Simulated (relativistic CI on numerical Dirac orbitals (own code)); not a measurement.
Radial Dirac CI calculation of Bk+.

Command:

```sh
python run_levels.py task.json out
```

Input:

```
atom Bk  Z=97  charge=1  electrons=96
nucleus A=247  rms_radius_fm=5.8153
hamiltonian dirac-coulomb  breit=on  qed=off  c_scale=0.8
orbitals kli  potential=per-configuration
slater_scale 1
correlation none
mixing on
grid step=0.0125 r_max=161.8
scf mixing=0.4 start=green max_iterations=150 tolerance=2e-08 node_fill=0.05
configurations
  [Rn] 5f9 7s
  [Rn] 5f8 7s2
end
```

Output:

```
SCF 1: [Rn] 5f9 7s
 iter      energy (Ha)   residual   last orbital (Ha)
    1    -35206.275756   3.91e+00     -0.88886
    2    -35271.520193   1.70e+00     -0.54369
    3    -35278.195334   8.83e-01     -0.59400
    4    -35280.030449   2.33e-01     -0.58834
    5    -35280.262615   6.48e-02     -0.59703
    6    -35280.284277   1.05e-02     -0.59821
    7    -35280.282220   1.59e-02     -0.59956
    8    -35280.286625   8.54e-04     -0.60062
    9    -35280.286840   1.45e-03     -0.60072
   10    -35280.286606   1.13e-05     -0.60065
   11    -35280.286607   1.72e-05     -0.60066
   12    -35280.286602   1.61e-06     -0.60066
   13    -35280.286602   5.98e-07     -0.60066
   14    -35280.286602   2.31e-08     -0.60066
   15    -35280.286602   1.23e-08     -0.60066
SCF 2: [Rn] 5f8 7s2
 iter      energy (Ha)   residual   last orbital (Ha)
    1    -35209.932180   3.88e+00     -0.88886
    2    -35271.882765   1.73e+00     -0.56434
    3    -35278.671221   8.05e-01     -0.60864
    4    -35280.399751   1.69e-01     -0.65217
    5    -35280.432349   1.39e-01     -0.65578
    6    -35280.505371   9.35e-03     -0.67477
    7    -35280.505954   3.57e-03     -0.67680
    8    -35280.506795   5.42e-04     -0.67883
    9    -35280.506630   1.28e-04     -0.67880
   10    -35280.506623   3.51e-05     -0.67879
   11    -35280.506615   1.06e-05     -0.67879
   12    -35280.506613   5.14e-07     -0.67880
   13    -35280.506613   4.10e-08     -0.67880
   14    -35280.506613   1.36e-08     -0.67880
orbital energies (Ha): 5d3/2 -5.1076  5d5/2 -4.4469  6s -3.2515  6p1/2 -2.2808  6p3/2 -1.2017  5f5/2 -0.4704  5f7/2 -0.4013  7s -0.6007
configuration averages (Ha): Dirac-Coulomb, Breit, QED
  5f9 7s                      -35280.286602   84.117466    0.000000
  5f8 7s2                     -35280.506613   84.123091    0.000000
levels: no., configuration, term, J, E (cm-1), weight
   1 5f8 7s2                7F   6                0.0  0.65
   2 5f8 7s2                7F   4             4401.5  0.37
   3 5f8 7s2                7F   5             6552.2  0.76
   4 5f8 7s2                7F   2             9187.2  0.49
   5 5f8 7s2                7F   3             9305.5  0.62
   6 5f8 7s2                7F   1            11765.2  0.65
   7 5f8 7s2                7F   0            11826.6  0.61
   8 5f8 7s2                3H   6            15986.5  0.19
   9 5f8 7s2                7F   4            18360.5  0.50
  10 5f8 7s2                5D   4            21375.5  0.35
  11 5f8 7s2                5L   10           21509.7  0.59
  12 5f8 7s2                5H   7            22330.9  0.22
  13 5f8 7s2                5H   5            23393.3  0.30
  14 5f8 7s2                7F   2            23983.7  0.35
lowest total energy -35196.682443 Ha
end: converged
```

Against the reference input this run has: speed of light × 0.8, QED terms off. The reference run ends at -32105.329193 Ha with Breit and QED terms. With a changed speed of light or nuclear radius the levels are not those of the real ion, and the QED model is not rescaled.

With so few configurations and no correlation the model can put configurations in the wrong order; the tabulated ground configuration is [Rn] 5f9 7s. Terms and fine structure of an open d or f shell near neutrality can be off by tens of per cent either way. Levels that differ in their count of f electrons can be misplaced by tens of thousands of cm⁻¹.

Run time about 0.72 s of CPU on one thread of Neoverse-N1 (shared host).
